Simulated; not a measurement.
Q: Coulomb parameter of the 5d shell of the hafnium ion Hf2+ in the model configuration [Xe] 4f14 5d1 6p1, as a second difference U = [E(n + 1) + E(n - 1) - 2 E(n)] / (1)^2 with all orbitals relaxed. "Bare": the charge of the atom changes with n. "Screened": the 6p shell takes up the change at fixed total charge, which measures U(5d,5d) + U(6p,6p) - 2 U(5d,6p). All-electron calculation, Dirac Kohn-Sham, PBEsol, spin-unpolarised, spherical densities, point nucleus; open shells are shared between the two j in proportion to 2j + 1. Program: a radial shooting solver on a logarithmic mesh with Libxc functionals. Estimate both.

A: U(bare) = 10.040 eV, U(screened by 6p) = 1.361 eV.

Cost: 5 timed runs behind this took 0.14 to 0.16 s of wall time each (median 0.14 s), on one thread (processor not recorded).
